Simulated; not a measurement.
Effect of the nuclear size on neutral seaborgium, [Rn] 5f14 6d4 7s2. Calculated with a radial shooting solver on a logarithmic mesh with Libxc functionals: Dirac Kohn-Sham, BLYP, spin-unpolarised, spherical densities, finite nucleus; open shells are shared between the two j in proportion to 2j + 1; Fermi nuclear charge, rms radius 5.97 fm. The rms radius is varied about that value; shifts are against it.

rms radius (fm)  total energy shift (eV)  density at nucleus (e/bohr^3)  1s1/2 shift (meV)  2s1/2 shift (meV)  6s1/2 shift (meV)  6p1/2 shift (meV)  7s1/2 shift (meV)  6d5/2 shift (meV)  7p1/2 (empty) shift (meV)
5.2566                              -327                      2.273e+07            -120000             -23800              -97.1              -6.91              -8.24               3.80                      0.788
5.3878                              -267                      2.228e+07             -98000             -19400              -79.3              -5.66              -6.74               3.11                      0.644
5.9666                                 0                      2.053e+07              0.000              0.000              0.000              0.000              0.000              0.000                      0.000
6.4678                               236                      1.924e+07              86500              17100               69.8               5.03               5.93              -2.74                     -0.566
6.8735                               429                      1.832e+07             158000              31100                127               9.19               10.8              -5.00                      -1.03

Slopes of the eigenvalues against <r^2> in GHz/fm^2, as finite differences over the two radii next to the reference (eigenvalue slopes, not the field-shift constants of lines): 1s1/2 3480000, 2s1/2 690000, 6s1/2 2820, 6p1/2 202, 7s1/2 239, 6d5/2 -111, 7p1/2 (empty) -22.8.

Time and hardware: 5 timed runs behind this took 0.22 s of wall time each, on one thread (processor not recorded).
